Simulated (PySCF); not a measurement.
From one molecule to another.

First species: C5H14GaN.
Bonds: C1–N2, N2–C3, N2–C4, C4–C5, C5–C6, C6–Ga7, N2–Ga7. Hydrogens: H8, H9, H10 on C1; H11, H12, H13 on C3; H14, H15 on C4; H16, H17 on C5; H18, H19 on C6; H20, H21 on Ga7.

Second species: CH7BFP.
Geometry (PBE0-D3(BJ)/def2-SVP, Å), atoms numbered from 1 in this order:
```
atom  x, y, z in Å
F1    -0.5389   -1.3173    0.0890
C2    -1.3009   -0.1719    0.4044
B3    -0.3885    1.1718    0.3084
P4     1.3811    0.5412   -0.1681
H5    -2.1508   -0.1539   -0.2974
H6    -1.7113   -0.3325    1.4149
H7    -0.6476    1.9447   -0.6047
H8    -0.1828    1.7694    1.3566
H9     2.0528   -0.3377    0.7120
H10    2.3472    1.5670   -0.2952
H11    1.5570   -0.1336   -1.3974
```

Levels: CAM-B3LYP/def2-SVPD for HOMO energy, LUMO energy, HOMO–LUMO gap and static isotropic polarisability; TDDFT CAM-B3LYP/def2-SVPD for lowest singlet excitation; TDA CAM-B3LYP/def2-SVPD for lowest triplet excitation (Tamm–Dancoff); ΔSCF CAM-B3LYP/def2-SVPD for vertical ionisation energy. Geometries: PBE0-D3(BJ)/def2-SVP. Each species is one conformer at its optimised geometry, gas phase, non-relativistic unless stated. Electronic properties by PySCF.

The conformers computed, where there is a choice (atom-mapped SMILES and torsion angles):
- `[F:1][CH2:2][BH2-:3][PH3+:4]`: F1–C2–B3–P4 -1°

The conformers of `C[N+]1(C)CC[CH2][GaH2-]1` aren't listed.

Values for the first species:

| Property | Result |
| --- | --- |
| HOMO energy | -8.11 eV |
| LUMO energy | 0.93 eV |
| HOMO–LUMO gap | 9.04 eV |
| Lowest singlet excitation | 6.38 eV |
| Lowest triplet excitation (Tamm–Dancoff) | 6.03 eV |
| Static isotropic polarisability | 98.3 au |
| Vertical ionisation energy | 8.79 eV |

Question: Estimate the same properties for the second species, and the change in each.

Answer: 
```
                                property     first    second  second less first
                             HOMO energy  -8.11 eV  -9.58 eV           -1.47 eV
                             LUMO energy   0.93 eV   0.72 eV           -0.21 eV
                           HOMO–LUMO gap   9.04 eV  10.30 eV           +1.26 eV
               lowest singlet excitation   6.38 eV   7.41 eV           +1.03 eV
lowest triplet excitation (Tamm–Dancoff)   6.03 eV   7.14 eV           +1.11 eV
         static isotropic polarisability   98.3 au   58.1 au           -40.2 au
              vertical ionisation energy   8.79 eV  10.55 eV           +1.76 eV
```

On the first: S1 lies 2.66 eV below the HOMO–LUMO gap; its leading configuration is HOMO→LUMO+1, weight 0.49. The ΔSCF ionisation energy exceeds −ε(HOMO) by 0.68 eV with CAM-B3LYP. The calculation is non-relativistic and has no spin–orbit coupling, an omission that weighs most on gallium.

On the second: The ΔSCF ionisation energy exceeds −ε(HOMO) by 0.97 eV with CAM-B3LYP. The principal polarisabilities are 51.5, 55.3 and 67.5 au; their mean is the isotropic value.

Timing: of two timed runs behind this (TDDFT CAM-B3LYP/def2-SVPD; inputs of 11 to 21 atoms), the shorter took 57 s of wall time and the longer 14 min, on one thread (processor not recorded).
